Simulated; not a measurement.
Reactions of CH7ClO2Si2, SMILES `O[SiH](O)C[SiH2]Cl`.

Calculated with an electronic-structure code (gas phase, PBE0-D4/def2-TZVP geometries, no zero-point term in ΔE). CCSD(T)/CBS adds triple-zeta CCSD(T) − MP2 to the extrapolated MP2 energy (def2 sets, frozen cores). This one scheme is used for every species. Functionals use def2-TZVPP. B3LYP here is the variant with VWN-RPA as its local correlation; programs differ in this. def2 core potentials past Kr. For Ge, I, Se outer-core shells are correlated without core-valence functions, which leaves a few kJ/mol of doubt a bond. Scalar relativity is left out up to krypton. Each species was taken in one conformer, which may not be the lowest.

```csv
reaction,CCSD(T)/CBS(def2) (kJ/mol)
`O[SiH](O)C[SiH2]Cl` → `O[SiH](O)CCl` + `[SiH2]`,427
`O[SiH](O)C[SiH2]Cl` + `F[SiH2]NC[SiH3]` → `[SiH3]CN[SiH2]Cl` + `O[SiH](O)C[SiH2]F`,?
`O[SiH](O)C[SiH2]Cl` + H–F → `O[SiH](O)CF` + `[SiH3]Cl`,148
`O[SiH](O)C[SiH2]Cl` → `O[SiH2]C[SiH](O)Cl`,4
`O[SiH](O)C[SiH2]Cl` + H₂Se → `Cl[SiH2][SeH]` + `C[SiH](O)O`,-39
`O[SiH](O)C[SiH2]Cl` + `ClCI` → `O[SiH](O)CCl` + `Cl[SiH2]CI`,15
`O[SiH](O)C[SiH2]Cl` + NH₃ → `NC[SiH](O)O` + `[SiH3]Cl`,?
`O[SiH](O)C[SiH2]Cl` + `C=C=N` → `C=C=N[SiH2]Cl` + `C[SiH](O)O`,?
`O[SiH](O)C[SiH2]Cl` + `C=C[NH][GeH3]` → `C=C[N]([GeH3])[SiH2]Cl` + `C[SiH](O)O`,-55
`O[SiH](O)C[SiH2]Cl` + `CO[SiH](O)Cl` → `CO[SiH2]Cl` + `O[SiH](O)C[SiH](O)Cl`,-6
```

Q: Fill in the missing values. (An estimate is asked.)

A: The calculation gave: `O[SiH](O)C[SiH2]Cl` + `F[SiH2]NC[SiH3]` → `[SiH3]CN[SiH2]Cl` + `O[SiH](O)C[SiH2]F`: +1.6 kJ/mol; `O[SiH](O)C[SiH2]Cl` + NH₃ → `NC[SiH](O)O` + `[SiH3]Cl`: +120.4 kJ/mol; `O[SiH](O)C[SiH2]Cl` + `C=C=N` → `C=C=N[SiH2]Cl` + `C[SiH](O)O`: -49.6 kJ/mol.

Largest T1 diagnostic: 0.015, for `C=C=N`.

Wall-clock times of runs on species here (2 to 14 atoms): PBE0-D4/def2-TZVPP single point (24 runs), 0.15 to 16 s each on 2 to 4 threads, plus one NVIDIA H100 GPU for 5 of the runs; CCSD(T)/def2-TZVPP single point (24 runs), 0.25 s to 5.9 min each on 2 to 4 threads, plus one NVIDIA H100 GPU for 6 of the runs. They ran on various AMD EPYC, Arm Neoverse and Intel Xeon processors (where recorded). Some hosts and some GPUs were shared, and the program was a development build.
